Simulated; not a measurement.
Input:
A basis named .json is the Basis Set Exchange file of that set.

Input:
```yaml
crystal:
  periodic: [false, false, false]
  atoms:
    - {symbol: O, position_ang: [0.29003508, 0.10104762, -1.12736676]}
    - {symbol: O, position_ang: [0.32920390, 0.08660056, 0.41850184]}
    - {symbol: H, position_ang: [1.21176731, 0.36559278, -1.28986981]}
    - {symbol: O, position_ang: [-0.77070989, -0.23334728, 0.87009864]}
basis:
  gaussian:
    orbitals: cc-pVQZ
    fitting: {mean_field: def2-universal-jkfit, correlation: cc-pVQZ-RIFIT.json}
magnetization: {spin_polarized: true, initial_magnetization: 1}
correlation: {method: mp2, electrons: outside_noble_gas}
```

**Question.** Which total energy does the run end on?

**Answer.** -225.76581 Eh (RI-MP2/cc-pVQZ). The basis has 195 functions.

The determinant is spin-contaminated: <S^2> is 1.14 against 0.75 for a pure state.
